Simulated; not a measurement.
Reactions of `O=COc1ccccc1`.

Gas-phase electronic energies from the program, PBE0-D4/def2-TZVP geometries. CCSD(T)/CBS is the MP2 limit (def2-TZVPP, def2-QZVPP) plus CCSD(T) − MP2 in def2-TZVPP, frozen cores. This one scheme is used for every species, atoms too. For atomizations the MP2-based limit and the directly extrapolated one differ by several kJ/mol either way, and by 10 to 25 for some Ge, Se and Sn compounds, so smaller differences from it don't rank the levels. Functionals use def2-TZVPP. No spin–orbit coupling; open shells (•) take unrestricted orbitals. Spin–orbit coupling would lower the free atoms: a little for C, O. Each species was taken in one conformer, which may not be the lowest.

```tsv
reaction	CCSD(T)/CBS(def2) (kJ/mol)
`O=COc1ccccc1` + `C#CO` → `C#COC=O` + `Oc1ccccc1`	9
`O=COc1ccccc1` → `O=C(O)c1ccccc1`	?
`O=COc1ccccc1` + `CCS` → `CCSC=O` + `Oc1ccccc1`	?
`O=COc1ccccc1` + CH₃OH → `COc1ccccc1` + `O=CO`	-28
`O=COc1ccccc1` + `CCS` → `CCSc1ccccc1` + `O=CO`	-45
`O=COc1ccccc1` → 7 C• + 6 H• + 2 O•	7246
```

(1) Fill in the missing values. (Best estimate.)

Largest T1 diagnostic: 0.016, for `O=CO`.

Answers

(1) The calculation gave: `O=COc1ccccc1` → `O=C(O)c1ccccc1`: -78.5 kJ/mol; `O=COc1ccccc1` + `CCS` → `CCSC=O` + `Oc1ccccc1`: -5.4 kJ/mol.

Wall times of runs on species here: PBE0-D4/def2-TZVP vibrational analysis (9 runs), 10 s to 4.5 min each. They ran on 2 to 4 threads of various AMD EPYC, Arm Neoverse and Intel Xeon processors (where recorded), plus one NVIDIA H100 GPU for 4 of the runs. Some shared hosts and GPUs; development build.
